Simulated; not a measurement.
The same ligand exchange along the group Mg, Zn, Cd.

Isolated molecules relaxed with PBE0-D4/def2-TZVP; ΔE leaves out vibrations. CCSD(T)/CBS is the MP2 limit (def2-TZVPP, def2-QZVPP) plus CCSD(T) − MP2 in def2-TZVPP, frozen cores. DFT in def2-TZVPP. def2 core potentials past Kr. For Br, Cd, Mg outer-core shells are correlated without core-valence functions, which leaves a few kJ/mol of doubt a bond. Scalar relativity is left out up to krypton. One conformer a species, not always the lowest.

```csv
reaction,CCSD(T)/CBS(def2) (kJ/mol)
`[Cl][Mg][Br]` + `O[SiH3]` → `[SiH3][O][Mg][Cl]` + HBr,48
`[Cl][Zn][Br]` + `O[SiH3]` → `[SiH3][O][Zn][Cl]` + HBr,?
`[Cl][Cd][Br]` + `O[SiH3]` → `[SiH3][O][Cd][Cl]` + HBr,119
```

Question: Fill in the missing values. (Best estimate.)

Answer: Computed: `[Cl][Zn][Br]` + `O[SiH3]` → `[SiH3][O][Zn][Cl]` + HBr: +89.6 kJ/mol.

Largest T1 diagnostic: 0.015, for `[SiH3][O][Zn][Cl]`.

Wall times of runs on species here: PBE0-D4/def2-TZVP vibrational analysis (8 runs), 3.5 s to 2.6 min each. They ran on 2 to 4 threads of various AMD EPYC and Arm Neoverse processors (where recorded). Some shared hosts; development build.
